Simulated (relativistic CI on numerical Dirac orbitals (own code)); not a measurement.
## Slater and spin-orbit integrals, Lr29+

Computed by Dirac-Coulomb-Breit CI, orbitals from a KLI potential per configuration, model QED, unscaled Slater integrals (own radial code, finite nucleus).

Slater integrals F^k, G^k are unscaled and averaged over j, outside the closed core [Kr] 4d10 4f14; ζ comes from projecting the Hamiltonian with its Breit term on Σ l·s of the shell.

- 5s2.5p6.5d6: F^2(5d,5d) = 167320, F^4(5d,5d) = 115850, ζ(5d) = 72001 cm⁻¹; <r>(5d) = 0.6222, <r^2>(5d) = 0.4352 (bohr units).
- 5s2.5p6.5d5.5f: F^2(5d,5d) = 167360, F^4(5d,5d) = 115880, ζ(5d) = 72211, F^2(5d,5f) = 157950, F^4(5d,5f) = 108110, G^1(5d,5f) = 195470, G^3(5d,5f) = 125830, G^5(5d,5f) = 92141, ζ(5f) = 12090 cm⁻¹; <r>(5d) = 0.6219, <r^2>(5d) = 0.4348, <r>(5f) = 0.6713, <r^2>(5f) = 0.5108 (bohr units).
- 5s2.5p5.5d7: ζ(5p) = 723580, F^2(5d,5d) = 167400, F^4(5d,5d) = 115900, F^2(5p,5d) = 172790, G^1(5p,5d) = 213090, G^3(5p,5d) = 136340, ζ(5d) = 72294 cm⁻¹; <r>(5p) = 0.5675, <r^2>(5p) = 0.3611, <r>(5d) = 0.6218, <r^2>(5d) = 0.4346 (bohr units).

(1) Give the Racah parameters of the d shell in 5s2.5p6.5d6.

Averages of the first 10 configurations, taken without configuration mixing, which lowers the lowest level and can move excited configurations by several eV; other configurations of the list can lie among them:

```tsv
Configuration	Parity	States	Average energy above the lowest level (eV)
5s2.5p6.5d6	even	210	39.2
5s2.5p6.5d5.5f	odd	3528	220.2
5s2.5p5.5d7	odd	720	241.1
5s2.5p4.5d8	even	675	445.4
5s2.5p6.5d5.6s	even	504	236.5
5s2.5p6.5d5.5g	even	4536	387.5
5s.5p6.5d7	even	240	426.8
5s2.5p6.5d5.6p	odd	1512	314.1
5s2.5p6.5d4.5f.6s	odd	5880	418.8
5s2.5p6.5d4.6s2	even	210	437.7
```

## Answers

(1) B = F²/49 − 5F⁴/441 = 2101 cm⁻¹ and C = 35F⁴/441 = 9195 cm⁻¹.

Cost: the calculation behind this took 3.4 s on one thread (processor not recorded).
